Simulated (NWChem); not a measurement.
System: GaNH6O2; SMILES of its parts N.[OH][GaH][OH]

The following NWChem deck was run.

```
start job
memory heap 200 mb stack 900 mb global 1100 mb
geometry units angstroms noautosym
  Ga     0.246637    -0.001316    -0.257578
  H      0.523521     0.008109    -1.809380
  O      0.470468     1.526641     0.704991
  H      1.278721     2.007925     0.510868
  O      0.446682    -1.542620     0.688269
  H      1.238800    -2.040878     0.471213
  N     -1.806764     0.018677     0.119753
  H     -2.227106    -0.947303     0.012006
  H     -2.355692     0.723585    -0.448007
  H     -1.854952     0.302188     1.143506
end
basis spherical
  * library def2-svp
end
dft
  xc pbe0
  grid fine
  iterations 150
end
driver
  maxiter 120
  tight
end
task dft optimize
task dft freq
```

The level has its own optimisation; frequencies are unscaled.

**Question.** Give the results of this calculation. (PBE0/def2-SVP.) Quantities: r Ga–H (Å); r Ga–O (Å); r Ga–N (Å); r H–O (Å); highest harmonic frequency (cm⁻¹); lowest (cm⁻¹); zero-point energy (kcal/mol); dipole (D).

**Answer.** r Ga–H (Å): 1.571
r Ga–O (Å): 1.821
r Ga–N (Å): 2.100
r H–O (Å): 0.961
highest harmonic frequency (cm⁻¹): 3934
lowest (cm⁻¹): 29
zero-point energy (kcal/mol): 45.1
dipole (D): 3.47
